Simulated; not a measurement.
Reactions of C3H11BSi (`CBC[SiH2]C`).

Gas-phase electronic energies from the program, PBE0-D4/def2-TZVP geometries. CBS: MP2 limit from def2 TZ/QZ plus the TZ coupled-cluster correction, frozen cores. This one scheme is used for every species. DFT in def2-TZVPP. No spin–orbit coupling; open shells (•) take unrestricted orbitals. Scalar relativity is left out up to krypton. Each species was taken in one conformer, which may not be the lowest.

```
                                                  reaction  CCSD(T)/CBS(def2) (kJ/mol)
                 `CBC[SiH2]C` + `BO` → `BOC[SiH2]C` + `BC`                         132
                             `CBC[SiH2]C` → `CCB(C)[SiH3]`                          86
 `CBC[SiH2]C` + `C[SiH](N)O` → `C[SiH2][SiH](N)O` + `CBCC`                           ?
             `CBC[SiH2]C` + `CCCl` → `C[SiH2]CCCl` + `CBC`                           ?
    `CBC[SiH2]C` + `N[SiH2]N` → `CB[SiH](N)N` + `C[SiH2]C`                          56
                    `CBC[SiH2]C` → `[CH2]BC`• + `C[SiH2]`•                           ?
                `CBC[SiH2]C` + CH₃OH → `CO[SiH2]C` + `CBC`                         -77
         `CBC[SiH2]C` + `OC(F)F` → `C[SiH2]OC(F)F` + `CBC`                         -71
`CBC[SiH2]C` + `C#[C][ZnH]` → `C[BH][ZnH]` + `C#CC[SiH2]C`                         125
            `CBC[SiH2]C` → `CB[SiH2]C` + `[CH2]` (triplet)                         524
```

Q: Fill in the missing values. (Best estimate.)

A: the program gave: `CBC[SiH2]C` + `C[SiH](N)O` → `C[SiH2][SiH](N)O` + `CBCC`: +83.3 kJ/mol; `CBC[SiH2]C` + `CCCl` → `C[SiH2]CCCl` + `CBC`: +23.1 kJ/mol; `CBC[SiH2]C` → `[CH2]BC`• + `C[SiH2]`•: +374.1 kJ/mol.

Largest T1 diagnostic: 0.016, for `C#[C][ZnH]`.

Wall times of runs on species here (3 to 16 atoms): PBE0-D4/def2-TZVPP single point (25 runs), 0.5 to 4.4 s each on 2 to 4 threads; CCSD(T)/def2-TZVPP single point (23 runs), 1 s to 11 min each on 2 to 4 threads, plus one NVIDIA H100 GPU for one of the runs. They ran on various AMD EPYC, Arm Neoverse and Intel Xeon processors (where recorded). Some hosts and some GPUs were shared with other jobs. The program was a development build.
